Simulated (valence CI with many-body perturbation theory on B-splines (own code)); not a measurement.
**Bk XXXV: key properties**

Method: valence CI with perturbative core correlation (CI+MBPT): three valence electrons over a frozen Dirac-Fock core [Kr] 4d10 4f14, radial functions for each j: 11 s, 11 p, 9 d, 7 f, 5 g, 2 h, 1 i, with the one-electron correlation potential Σ1, the two-electron term Σ2, the three-electron term Σ3, Breit, model QED; selected CI, second order for the rest (own B-spline code, finite nucleus).

The last digits are not significant, and no measured levels were compared; by estimate large intervals hold to a few tenths of a per cent, small ones and those within an open d or f shell to about a per cent. The list stops below the first excitations out of the core.

Levels are named by their leading jj configuration (3d3/2^4 stands for four electrons in 3d with j = 3/2), which in mixed levels can hold well under half, so a name can repeat and another be missing.

Rates and lifetimes use the calculated energies. Strong lines usually hold to 10 to 20 %, long lifetimes can be off by a factor of two.

(1) What is the ground level?

(2) How well does LS coupling describe the low levels?

(3) What is the ionisation energy?

(4) Among levels below 220.36 eV, which E1 lines absorb most strongly from the ground level?

(5) Where does the other parity begin?

Results:

(1) (5s^2 5p1/2) J=1/2, composition 100 % 5s²5p ²P°, g = 0.661.

(2) Among the lowest 7 levels the leading LS term, summed over configurations, holds 77 % on average. For single configurations the figures are 76 % in LS and 99 % in jj coupling. Terms mix most in the J = 1/2 level at 77.90 eV, where the leading one holds 53 %.

(3) 1241 eV; NIST lists 1240 ± 60 eV (theoretical).

(4) to (5s 5p1/2 5p3/2) J=3/2 at 6.718 nm, f = 0.761; to (5s 5p1/2 5p3/2) J=1/2 at 6.689 nm, f = 0.608; to (5s 5p1/2^2) J=1/2 at 15.92 nm, f = 0.128.

(5) At (5s 5p1/2^2) J=1/2, 77.90 eV.

Time and hardware: the calculation behind this took 2.6 min of wall time on one thread of Arm Neoverse N1. The host was shared with other jobs, which can slow a run.
